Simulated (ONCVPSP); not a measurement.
Logarithmic derivatives: Pa (Z = 91), ONCV

```
Element                 : Pa (Z = 91)
Generator               : ONCVPSP 4.0.1
Type                    : optimised norm-conserving Vanderbilt (ONCV)
Functional              : PBEsol
Relativity              : scalar-relativistic
Frozen core             : [Xe] 4f14 5d10
Valence charge          : 13
Reference configuration : 5f2 6s2 6p6 6d1 7s2
Partial waves           : 6s+7s: rc 2.80 bohr, ncon 4, nbas 8, qcut 5 1/bohr, 2 projectors; 6p: rc 1.90 bohr, ncon 4, nbas 8, qcut 3.5 1/bohr, 3 projectors, debl 1.9 Ha; 6d: rc 4.00 bohr, ncon 4, nbas 8, qcut 3.6 1/bohr, 2 projectors, debl 1.8 Ha; 5f: rc 1.80 bohr, ncon 4, nbas 9, qcut 9.3 1/bohr, 3 projectors, debl 0.9 Ha
Local potential         : polynomial inside 1.55 bohr (lpopt 3, dvloc0 4 Ha)
Core correction         : none
```

The phase is arctan(r·R′/R) of the radial function R(r), unwrapped; energies in Ha, scanned from -3 to 5 Ha. A pole is an energy at which the radial function vanishes at the test radius. The pseudo phase is shifted by a multiple of π to meet the all-electron one at the reference energy, and phase errors are pseudo minus all-electron; the curves can meet again beyond the range given. Levels narrower than the energy grid can be missing from the lists of poles.

Q: For each channel, where are the poles, and over which energies does the pseudopotential scatter like the atom?

A:

| channel | radius (bohr) | reference energy (Ha) | poles, all-electron | poles, pseudo | unbroken range about the reference energy with phases within 0.05 rad | phase error 1 Ha above the reference energy (rad) |
| --- | --- | --- | --- | --- | --- | --- |
| s | 2.84 | -0.15 | -1.62, 1.73 | -1.62, 1.68, 3.50 | below 2.5 | -0.002 |
| p | 1.92 | -0.82 | 1.02 | 1.02 | the whole range | -0.000 |
| d | 4.06 | -0.09 | 0.07, 1.50, 3.81 | 0.07, 1.50, 3.97 | below 2.4 | +0.002 |
| f | 1.82 | -0.09 | 0.65 | 0.65 | the whole range | +0.000 |

Phases in the f channel:

```tsv
E (Ha)	all-electron	pseudo
-2.98	1.273	1.273
-2.76	1.256	1.256
-2.54	1.236	1.236
-2.32	1.212	1.212
-2.10	1.182	1.182
-1.88	1.144	1.144
-1.66	1.094	1.094
-1.44	1.024	1.024
-1.22	0.920	0.920
-1.00	0.751	0.751
-0.78	0.447	0.447
-0.56	-0.085	-0.085
-0.34	-0.694	-0.694
-0.12	-1.089	-1.089
0.10	-1.308	-1.308
0.32	-1.441	-1.441
0.54	-1.533	-1.533
0.76	-1.603	-1.603
0.98	-1.663	-1.663
1.20	-1.718	-1.718
1.42	-1.774	-1.774
1.64	-1.834	-1.834
1.86	-1.906	-1.906
2.08	-1.997	-1.997
2.30	-2.122	-2.122
2.52	-2.307	-2.306
2.74	-2.593	-2.593
2.96	-3.013	-3.013
3.18	-3.480	-3.480
3.40	-3.842	-3.842
3.62	-4.077	-4.077
3.84	-4.227	-4.227
4.06	-4.328	-4.328
4.28	-4.401	-4.401
4.50	-4.455	-4.455
4.72	-4.498	-4.498
4.94	-4.532	-4.532
```

The ONCVPSP run behind this took 9.3 s (wall time) on one thread (processor not recorded). Command: `oncvpsp.x < Pa.dat > Pa.out`.
